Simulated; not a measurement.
Results of a calculation; reference values are marked as such.
Q: Species: the seaborgium ion Sg10+. Configuration: [Hg] 5f11 6p5 (not the ground configuration). Code: a radial shooting solver on a logarithmic mesh with Libxc functionals. Model: scalar-relativistic Kohn-Sham, PBE, spin-polarised, spherical densities, finite nucleus; open shells are filled with parallel spins first (spin-orbit coupling, left out, can overturn this in heavy ions); Fermi nuclear charge, rms radius 5.97 fm (estimated from 0.836 A^(1/3) + 0.57 fm). Some entries of the table are withheld. Estimate them.

orbital,occ.,eigenvalue (Ry),r(max) (bohr)
1s up,1,-12191.11,0.006076
1s down,1,-12191.10,0.006076
2s up,1,-2426.439,0.03813
2s down,1,-2426.434,0.03813
2p up,3,-1894.138,0.03432
2p down,3,-1894.131,0.03432
3s up,1,-648.8386,0.1094
3s down,1,-648.7848,0.1094
3p up,3,-505.4963,0.1161
3p down,3,-505.4374,0.1161
3d up,5,-407.8742,0.09577
3d down,5,-407.8262,0.09577
4s up,1,-187.9107,0.2424
4s down,1,-187.8733,0.2424
4p up,3,-141.3769,0.2666
4p down,3,-141.3454,0.2667
4d up,5,-104.1697,0.2691
4d down,5,-104.1340,0.2691
4f up,7,-68.07374,0.2281
4f down,7,-68.02008,0.2282
5s up,1,-54.78436,0.4872
5s down,1,-54.63394,0.4869
5p up,3,-39.51235,0.5507
5p down,3,-39.33123,0.5503
5d up,5,-26.25072,(1)
5d down,5,-26.05189,(2)
6s up,1,-17.81629,0.9727
6s down,1,-17.61603,0.9729
5f up,7,(3),(4)
5f down,4,(5),(6)
6p up,3,-13.46524,1.146
6p down,2,-13.29187,1.148

A: 
(1) 5d up r(max) (bohr): 0.6076
(2) 5d down r(max) (bohr): 0.6071
(3) 5f up eigenvalue (Ry): -13.87886
(4) 5f up r(max) (bohr): 0.6877
(5) 5f down eigenvalue (Ry): -13.67019
(6) 5f down r(max) (bohr): 0.6868

Cost: the calculation behind this took 0.35 s on one thread (processor not recorded).
